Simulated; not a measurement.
Results of a calculation; reference values are marked as such.
Species: Pa14+. Configuration: [Xe] 4f14 5d9 (the NIST ground configuration). Level of theory: Dirac Kohn-Sham, LB94 model potential, spin-unpolarised, spherical densities, finite nucleus; open shells fill j = l - 1/2 first; Fermi nuclear charge, rms radius 5.6995 fm (a radial shooting solver on a logarithmic mesh with Libxc functionals).

Unscreened Slater integrals over Kohn-Sham orbitals (hartree). Large and small components are both included.

| integral | value |
|---|---|
| F0(5d5/2,5d5/2) | 1.0296 |
| F2(5d5/2,5d5/2) | 0.55020 |
| F4(5d5/2,5d5/2) | 0.37720 |
| F0(5d5/2,5d3/2) | 1.0430 |
| F2(5d5/2,5d3/2) | 0.55617 |
| G2(5d5/2,5d3/2) | 0.55457 |
| G4(5d5/2,5d3/2) | 0.38018 |
| F0(5d5/2,5p3/2) | 1.0875 |
| F2(5d5/2,5p3/2) | 0.57546 |
| G1(5d5/2,5p3/2) | 0.72398 |
| G3(5d5/2,5p3/2) | 0.45875 |
| F0(5d5/2,5p1/2) | 1.1298 |
| G3(5d5/2,5p1/2) | 0.42359 |
| F0(5d3/2,5d3/2) | 1.0572 |
| F2(5d3/2,5d3/2) | 0.56356 |
| F0(5d3/2,5p3/2) | 1.1042 |
| F2(5d3/2,5p3/2) | 0.58723 |
| G1(5d3/2,5p3/2) | 0.74464 |
| G3(5d3/2,5p3/2) | 0.47215 |
| F0(5d3/2,5p1/2) | 1.1495 |
| G1(5d3/2,5p1/2) | 0.70780 |
| F0(5p3/2,5p3/2) | 1.1600 |
| F2(5p3/2,5p3/2) | 0.62648 |
| F0(5p3/2,5p1/2) | 1.2151 |
| G2(5p3/2,5p1/2) | 0.62071 |
| F0(5p1/2,5p1/2) | 1.2837 |

Cost: the run behind this needed 0.16 s (wall time) on one thread (processor not recorded).
